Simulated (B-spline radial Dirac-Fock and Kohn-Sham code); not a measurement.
The Ar-like isoelectronic sequence (18 electrons), Z = 88 to 100

Method: multi-electron Dirac-Fock with separately optimised hole states, Breit and Lamb-shift corrections added in first order. Computed with an atomic code on a B-spline grid. Binding energies in eV, tabulated ground configurations ([Ne] 3s2 3p6 throughout). The model has no electron correlation.

| ion | 1s | 2s | 2p1/2 | 3p1/2 | outermost level | NIST ionisation energy |
| --- | --- | --- | --- | --- | --- | --- |
| Ra⁷⁰⁺ | 109860.9 | 24996.4 | 24297.4 | 9547.8 | 8732.3 (3p3/2) | 8730 ± 60 |
| Ac⁷¹⁺ | 112836.3 | 25738.0 | 25025.0 | 9835.9 | 8972.7 (3p3/2) | 8970 ± 60 |
| Th⁷²⁺ | 115863.1 | 26494.8 | 25768.5 | 10129.8 | 9216.6 (3p3/2) | 9220 ± 70 |
| Pa⁷³⁺ | 118956.6 | 27269.7 | 26528.7 | 10429.8 | 9464.0 (3p3/2) | 9460 ± 90 |
| U⁷⁴⁺ | 122099.5 | 28059.8 | 27305.7 | 10735.9 | 9715.0 (3p3/2) | 9720 ± 90 |
| Np⁷⁵⁺ | 125316.9 | 28869.8 | 28100.3 | 11048.3 | 9969.5 (3p3/2) | 9970 ± 100 |
| Pu⁷⁶⁺ | 128583.3 | 29695.3 | 28912.7 | 11367.1 | 10227.5 (3p3/2) | 10230 ± 110 |
| Am⁷⁷⁺ | 131921.6 | 30540.8 | 29743.7 | 11692.6 | 10489.1 (3p3/2) | 10490 ± 120 |
| Cm⁷⁸⁺ | ? | ? | ? | ? | ? | ? |
| Bk⁷⁹⁺ | 138806.6 | 32291.0 | 31463.6 | 12364.1 | 11023.0 (3p3/2) | 11020 ± 140 |
| Cf⁸⁰⁺ | 142347.7 | 33195.4 | 32353.5 | 12710.4 | 11295.4 (3p3/2) | 11300 ± 150 |
| Es⁸¹⁺ | 145962.1 | 34120.9 | 33264.4 | 13064.0 | 11571.4 (3p3/2) | 11570 ± 160 |
| Fm⁸²⁺ | 149647.2 | 35067.6 | 34196.9 | 13425.2 | 11851.0 (3p3/2) | 11850 ± 170 |

Task: Fill in the row of Cm⁷⁸⁺.

Result: 1s 135332.9, 2s 31406.5, 2p1/2 30593.9, 3p1/2 12024.9, outermost 10754.3 (3p3/2), NIST 10760 ± 120 eV.

NIST's values are for the lowest levels; a dash marks a value that is missing or belongs to another shell. Their kind here: theoretical.
